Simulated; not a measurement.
Problem. Am, 95 electrons, occupied as [Rn] 5f6.5 6d0.5 7s2 (fractional occupations, a model configuration). Calculated with a radial shooting solver on a logarithmic mesh with Libxc functionals: scalar-relativistic Kohn-Sham, BLYP, spin-polarised, spherical densities, finite nucleus; open shells are filled with parallel spins first (spin-orbit coupling, left out, can overturn this in heavy ions); Fermi nuclear charge, rms radius 5.9048 fm. Some entries of the table are withheld. Estimate them.

orbital,occ.,eigenvalue (eV),r(max) (bohr),<r^2> (bohr^2)
1s down,1,-125411.1,0.007663,0.0002390
1s up,1,-125411.1,0.007663,0.0002390
2s up,1,-23743.68,0.04596,0.003553
2s down,1,-23743.66,0.04596,0.003553
2p up,3,-19513.18,0.03962,0.003231
2p down,3,-19513.16,0.03962,0.003231
3s up,1,-6057.697,0.1303,0.02276
3s down,1,-6057.006,0.1303,0.02276
3p up,3,-4891.849,0.1339,0.02471
3p down,3,-4891.124,0.1338,0.02470
3d up,5,-3926.178,0.1096,0.02063
3d down,5,-3925.608,0.1096,0.02063
4s up,1,-1572.361,0.2896,0.1043
4s down,1,-1571.905,0.2897,0.1043
4p up,3,-1191.785,0.3110,0.1227
4p down,3,-1191.404,0.3111,0.1227
4d up,5,-824.9054,0.3138,0.1334
4d down,5,-824.4847,0.3138,0.1333
4f up,7,-442.4433,0.2707,0.1301
4f down,7,-441.7752,0.2708,0.1299
5s up,1,-354.9208,0.5971,0.4390
5s down,1,-352.6895,0.5961,0.4369
5p up,3,-235.5202,0.6650,0.5612
5p down,3,-232.6159,0.6636,0.5580
5d up,5,-114.1070,0.7477,0.7721
5d down,5,-110.5997,0.7452,0.7680
6s up,1,-53.2058,1.261,2.117
6s down,1,-49.8208,1.265,2.160
6p up,3,-24.7607,1.515,3.335
6p down,3,-22.2216,1.531,3.488
5f up,6.5,-5.1213,0.9541,2.117
7s up,1,-4.2322,3.302,(1)
7s down,1,-3.7538,3.430,(2)
6d up,0.5,-1.8147,2.319,13.42
5f down,0,-1.7231,0.9538,2.575
6d down,0,-1.0069,2.517,19.02

Solution. 
(1) 7s up <r^2> (bohr^2): 17.45
(2) 7s down <r^2> (bohr^2): 19.11

Cost: the run behind this took 0.4 s of wall time on one thread (processor not recorded).
